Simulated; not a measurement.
Computed with an electronic-structure code on PBE0-D4/def2-TZVP structures; ΔE is electronic, products minus reactants. CBS: MP2 limit from def2 TZ/QZ plus the TZ coupled-cluster correction, frozen cores. This one scheme is used for every species. DFT in def2-TZVPP. B3LYP here is the variant with VWN-RPA as its local correlation; programs differ in this. One conformer a species, not always the lowest.

`C=C[Si](N)(F)OC` + `[OH][AlH][OH]` → `C=C[O][AlH][OH]` + `CO[SiH](N)F`  (substitution at a C–Si bond)

```csv
level,ΔE (kcal/mol),difference from CCSD(T)/CBS
r2SCAN-D4,15.1,-2.4
PBE0-D4,15.4,-2.1
B3LYP-D4,15.1,-2.4
ωB97X-V,15.1,-2.4
ωB97M-V,16.3,-1.2
PBE,13.8,-3.7
PBE0,14.5,-3.0
B3LYP,13.6,-3.9
HF/def2-TZVPP,13.2,-4.3
MP2/def2-TZVPP,17.8,0.3
SCS-MP2/def2-TZVPP,16.6,-0.9
CCSD/def2-TZVPP,16.6,-0.9
HF/def2-QZVPP,13.0,-4.5
MP2/def2-QZVPP,18.1,0.6
HF/CBS(def2),12.9,-4.6
MP2/CBS(def2),18.4,0.9
CCSD(T)/CBS,17.5,0
```

Largest T1 diagnostic among the species: 0.013.

In def2-TZVPP, CCSD(T) changes the Hartree–Fock value by +3.7 kcal/mol (the triples alone add +0.2 kcal/mol) and MP2 changes it by +4.6 kcal/mol. The D4 term adds +1.6 kcal/mol with B3LYP and +0.9 kcal/mol with PBE0; it sums over pairs of atoms, weighted by their polarisabilities, and B3LYP, whose exchange is more repulsive, gets the larger term.

CCSD(T)/CBS has its own doubt, a few kJ/mol and more with outer-core shells, so smaller differences from it don't rank the levels.

Wall-clock times of runs on species here (6 to 15 atoms): PBE0-D4/def2-TZVPP single point (4 runs), 0.45 to 2.4 s each on 2 to 4 threads, plus one NVIDIA H100 GPU for one of the runs; PBE0-D4/def2-TZVP vibrational analysis (2 runs), 11 to 87 s each on 4 threads. They ran on various AMD EPYC, Arm Neoverse and Intel Xeon processors (where recorded). Some hosts and some GPUs were shared, and the program was a development build.
